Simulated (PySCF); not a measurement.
# SMILES C[C@]1(CF)C[C@@]1(F)Br, C5H7BrF2

Geometry:
```json
{"atom": "C1", "x (Å)": "1.204", "y (Å)": "-1.007", "z (Å)": "0.243"}
{"atom": "C2", "x (Å)": "0.027", "y (Å)": "-0.092", "z (Å)": "-0.018"}
{"atom": "C3", "x (Å)": "-1.257", "y (Å)": "-0.830", "z (Å)": "-0.334"}
{"atom": "F4", "x (Å)": "-1.104", "y (Å)": "-1.545", "z (Å)": "-1.495"}
{"atom": "C5", "x (Å)": "0.271", "y (Å)": "1.236", "z (Å)": "-0.710"}
{"atom": "C6", "x (Å)": "-0.046", "y (Å)": "1.195", "z (Å)": "0.746"}
{"atom": "F7", "x (Å)": "0.939", "y (Å)": "1.474", "z (Å)": "1.628"}
{"atom": "Br8", "x (Å)": "-1.716", "y (Å)": "1.898", "z (Å)": "1.418"}
{"atom": "H9", "x (Å)": "1.371", "y (Å)": "-1.636", "z (Å)": "-0.630"}
{"atom": "H10", "x (Å)": "1.001", "y (Å)": "-1.647", "z (Å)": "1.100"}
{"atom": "H11", "x (Å)": "2.105", "y (Å)": "-0.434", "z (Å)": "0.444"}
{"atom": "H12", "x (Å)": "-1.502", "y (Å)": "-1.554", "z (Å)": "0.452"}
{"atom": "H13", "x (Å)": "-2.099", "y (Å)": "-0.150", "z (Å)": "-0.492"}
{"atom": "H14", "x (Å)": "-0.482", "y (Å)": "1.613", "z (Å)": "-1.386"}
{"atom": "H15", "x (Å)": "1.283", "y (Å)": "1.489", "z (Å)": "-0.988"}
```

Computed with PySCF 2.14.0, TDDFT BHandHLYP/def2-SVPD circular dichroism and optical rotation, one conformer, gas phase. Geometry: GFN2-xTB.

The molecule is flexible and this is one conformer; a measurement averages over conformers. The calculation is non-relativistic, which matters for the atoms heavier than Zn. States above about 9.2 eV (minus the energy of the highest occupied orbital) lie near or above the ionisation threshold and depend on the basis.

Problem. What are the CIP labels of the stereocentres?

Solution. C2 R, C6 R.

Problem. List the lowest 12 singlet excitations with oscillator and rotatory strengths.

Solution. Rotatory strengths R in 10⁻⁴⁰ esu² cm², velocity form and length form (origin at the centre of mass); f in length form.
```tsv
state	E (eV)	λ (nm)	f	R (velocity)	R (length)	main
1	6.02	206	0.0009	+1.2	+0.8	HOMO→LUMO 0.89
2	6.59	188	0.004	+2.0	+1.5	HOMO−1→LUMO 0.81, HOMO−2→LUMO 0.09
3	7.84	158	0.162	-4.0	-4.1	HOMO−2→LUMO 0.73
4	7.92	157	0.046	+0.9	+1.1	HOMO→LUMO+1 0.57, HOMO−3→LUMO 0.16
5	8.06	154	0.021	+22.6	+21.6	HOMO−3→LUMO 0.58, HOMO→LUMO+1 0.16
6	8.46	147	0.074	+76.3	+76.0	HOMO−1→LUMO+1 0.66, HOMO−1→LUMO+2 0.17
7	8.62	144	0.019	-15.8	-14.6	HOMO→LUMO+3 0.46, HOMO→LUMO+2 0.22
8	8.73	142	0.012	-2.8	-2.8	HOMO→LUMO+2 0.50, HOMO→LUMO+3 0.34
9	8.88	140	0.011	-42.9	-42.7	HOMO→LUMO+4 0.36, HOMO−2→LUMO+1 0.32
10	8.91	139	0.053	-52.4	-52.1	HOMO→LUMO+4 0.44, HOMO−2→LUMO+1 0.21
11	9.09	136	0.035	+35.2	+35.8	HOMO→LUMO+5 0.31, HOMO→LUMO+7 0.19
12	9.23	134	0.017	-8.6	-8.4	HOMO−1→LUMO+3 0.66, HOMO−1→LUMO+2 0.12
```

Among the states computed, the strongest CD band (largest |R|) is state 6. The largest dissymmetry factor in size, g = 4R/(D+G), with D and G the electric and magnetic dipole strengths, is -0.051 for state 9 (velocity form, f = 0.011), among bands with |R| over 0.5. The mirror image has the same energies and oscillator strengths and all R with the opposite sign.

The PySCF run behind this (15 atoms in its input) took 3.3 min of wall time on one thread of Arm Neoverse N1, with a peak memory of 1.1 GiB. The host was shared with other jobs.
